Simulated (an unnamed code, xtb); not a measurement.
**Relative energy of two isomers of C5H6NPS**

We compare X, `CSC1=NC=CC=P1`, a singlet, with Y, `CSC1=NC=PC=C1`, a singlet. Both are isolated molecules in the gas phase, relaxed with PBE-D3(BJ)/def2-SVP; the shapes shown needn't be the lowest conformers.

X (Å):

```xyz
14

C     1.8775    3.2825    1.3418
C     2.5852    0.6908    0.6438
C     1.6959    0.2848   -1.4809
C     2.1666   -1.0297   -1.6098
C     2.9185   -1.6420   -0.5964
N     1.8935    1.0880   -0.4244
P     3.3711   -0.9043    0.9188
S     2.7800    1.8418    1.9785
H     1.9526    4.0552    2.1301
H     0.8187    3.0254    1.1521
H     2.3346    3.6436    0.4017
H     1.1068    0.7278   -2.3046
H     1.9338   -1.5838   -2.5331
H     3.2635   -2.6789   -0.7531
```

Y (Å):

```xyz
14

C    -0.6251    2.4910   -1.2213
C     0.7396    0.1632   -0.6025
C     1.8711   -0.6489   -0.3230
C     1.7501   -2.0057   -0.0506
C    -0.8341   -1.5456   -0.3974
N    -0.5276   -0.2670   -0.6351
P     0.2282   -2.9004   -0.0106
S     1.0553    1.8744   -0.9301
H    -1.2558    2.3394   -0.3257
H    -0.5157    3.5704   -1.4381
H    -1.0872    1.9699   -2.0802
H     2.8669   -0.1741   -0.3260
H     2.6740   -2.5726    0.1574
H    -1.9171   -1.7766   -0.4530
```

Energies in hartree; the thermal terms are from GFN2-xTB frequencies at re-optimised GFN2-xTB minima (ideal gas, soft modes damped towards free rotors, one conformer each, 298.15 K, 1 atm) and include the zero-point energy:

|  | X | Y |
| --- | --- | --- |
| E, CCSD(T)/def2-SVP | −986.272435 | −986.272681 |
| E, MP2/def2-SVP | −986.167430 | −986.167499 |
| E, MP2/def2-TZVPP | −986.952756 | −986.952697 |
| zero-point energy | 0.097626 | 0.097545 |
| H(298 K) − E | 0.107062 | 0.106936 |
| G(298 K) − E | 0.063574 | 0.063529 |

Question: Correct the CCSD(T) difference for the basis set by the MP2 change, then work out ΔE, ΔE₀, ΔH and ΔG for X → Y in kJ/mol (1 Eh = 2625.50 kJ/mol) and the equilibrium ratio [Y]/[X].

Answer: 1. Differences Y − X: CCSD(T) −0.000246, MP2 in the small set −0.000069, MP2 in the large set +0.000059 Eh.
2. ΔE = −0.000246 + (+0.000059 − (−0.000069)) = −0.000118 Eh = −0.31 kJ/mol.
3. ΔE₀ = ΔE + ΔZPE = −0.000118 + (−0.000081) Eh = −0.52 kJ/mol.
4. ΔH = ΔE + (−0.000126) Eh = −0.64 kJ/mol.
5. ΔG = ΔE + (−0.000045) Eh = −0.43 kJ/mol, so ΔS = (ΔH − ΔG)/T = −0.7 J/(mol K).
6. kT = 0.9442 mEh, so K = [Y]/[X] = exp(−ΔG/kT) = exp(+0.17) ≈ 1.2.

The two are too close for this level to say which is favoured. An error of 4 kJ/mol in ΔG would change K by a factor of 5. Mirror images and further conformers aren't counted.

As drawn, both hold the same kinds of bond in the same numbers.

Other levels gave ΔE = −4.6 (GFN2-xTB); −2.3 (HF/STO-3G, GFN2-xTB geometries); +0.7 (r2SCAN-D4/def2-SVP, GFN2-xTB geometries); +0.9 (PBE-D3(BJ)/def2-SVP); −2.6 (HF/def2-SVP); −0.2 (MP2/def2-SVP); −0.6 (CCSD(T)/def2-SVP) kJ/mol. The correlated steps freeze 16 core orbitals. Programs: unnamed code, xtb 6.7.1.

Wall times with 14 atoms in the input: unnamed code (10 runs), 0.24 to 39 s each. They ran on 4 threads of Arm Neoverse V1. Each time covers all that its run computed. The hosts were shared, so the times are rough. The unnamed code was a development build.
